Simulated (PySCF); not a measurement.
**Question.** Write a Z-matrix for `FC(F)c1ccc(Cl)s1` as optimised with GFN2-xTB.

**Answer.** 
Z-matrix in Å and degrees, rows numbered from 1:
```
F 
C   1  1.3587
F   2  1.3589  1  105.42
C   2  1.4902  1  111.24  3   120.63
C   4  1.3626  2  127.14  1   -59.38
C   5  1.4092  4  112.98  2  -179.92
C   6  1.3619  5  112.21  4     0.00
Cl  7  1.7050  6  126.93  5  -179.88
S   4  1.7315  2  120.81  1   120.73
H   2  1.1005  1  107.87  3  -115.06
H   5  1.0749  4  123.16  2     0.11
H   6  1.0738  5  124.18  4  -179.96
```

S9 (thiophene-type sulfur) is bent (angle 90.3°). The 5-membered ring C4–C5–C6–C7–S9 has internal angles of 90.3° to 113.0° (sum 540°, against 540° for a flat polygon); it is planar, 0.00 Å rms from its mean plane, widest ring torsion 0°. The 4 C–C bonds span 1.362 Å (C6–C7, aromatic) to 1.490 Å (C2–C4, drawn single), a spread of 0.128 Å.

Computed geometry: GFN2-xTB, gas phase.

Point group: Cs (every atom within 0.08 Å of its image). No frequency check. The numbers are those of one conformer (F1–C2–C4–C5 -59°).

Cost: the TDDFT PBE0/def2-SVPD run behind this (12 atoms in its input) took 80 s on one thread (processor not recorded).
